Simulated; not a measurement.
All-electron atom: Mt in [Rn] 5f14 6d7 7s2 (a chosen configuration; the ground configuration is not known).

Calculated with a radial shooting solver on a logarithmic mesh with Libxc functionals: scalar-relativistic Kohn-Sham, r2SCAN, spin-polarised, spherical densities, finite nucleus; open shells are filled with parallel spins first (spin-orbit coupling, left out, can overturn this in heavy ions); meta-GGA in the generalised Kohn-Sham scheme; Fermi nuclear charge, rms radius 6.02 fm (estimated from 0.836 A^(1/3) + 0.57 fm).

Energy parts (eV):
total: -1186278.51
kinetic: 1534498.86
electron-nucleus: -3129744.25
Hartree: 426582.65
exchange-correlation: -17615.77

Orbitals (lengths in bohr, moments of r in powers of bohr; <r^-3> diverges for s and p1/2; r(90%) holds 90 % of the orbital's charge):
orbital,occ.,eigenvalue (eV),r(90%),<r^-3>,<1/r>
1s down,1,-178650.0,0.0196,-,174.5
1s up,1,-178650.0,0.0196,-,174.5
2s up,1,-35923.42,0.0685,-,41.25
2s down,1,-35923.29,0.0685,-,41.25
2p up,3,-27510.26,0.0709,101900,30.23
2p down,3,-27510.14,0.0709,101900,30.23
3s up,1,-9568.126,0.166,-,14.81
3s down,1,-9568.108,0.166,-,14.81
3p up,3,-7308.790,0.182,26540,11.82
3p down,3,-7308.768,0.182,26540,11.82
3d up,5,-5851.301,0.173,2419,10.67
3d down,5,-5851.227,0.173,2419,10.67
4s up,1,-2694.471,0.344,-,6.476
4s down,1,-2694.389,0.344,-,6.476
4p up,3,-1961.081,0.386,7619,5.355
4p down,3,-1961.027,0.386,7618,5.355
4d up,5,-1403.533,0.407,652.8,4.797
4d down,5,-1403.455,0.407,652.8,4.797
4f up,7,-874.7264,0.402,152.5,4.438
4f down,7,-874.6418,0.402,152.5,4.439
5s up,1,-675.7496,0.675,-,3.035
5s down,1,-675.4863,0.675,-,3.035
5p up,3,-435.7488,0.780,2094,2.514
5p down,3,-435.5381,0.781,2093,2.513
5d up,5,-235.3645,0.902,157.4,2.143
5d down,5,-235.1937,0.902,157.3,2.142
6s up,1,-114.0258,1.42,-,1.351
6s down,1,-113.2580,1.41,-,1.359
6p up,3,-52.6188,1.82,378.0,1.031
5f up,7,-50.9333,1.18,25.26,1.678
6p down,3,-50.8710,1.80,389.3,1.043
5f down,7,-50.5803,1.18,25.39,1.683
7s up,1,-9.0461,3.84,-,0.4857
7s down,1,-7.5037,4.09,-,0.4576
6d up,5,-6.9892,3.00,14.17,0.6651
6d down,2,-4.8363,3.19,13.68,0.6497

The highest occupied level is 6d down at -4.836 eV. The spin density at the nucleus is 61.8 e/bohr^3 (1s 0.6, 2s -10.6, 3s 5.8, 4s 12.1, 5s -0.4, 6s -146.2, 7s 200.6). The density falls to 0.001 e/bohr^3 at r = 4.52 bohr.

Time and hardware: the run behind this took 0.26 s of wall time on one thread (processor not recorded).
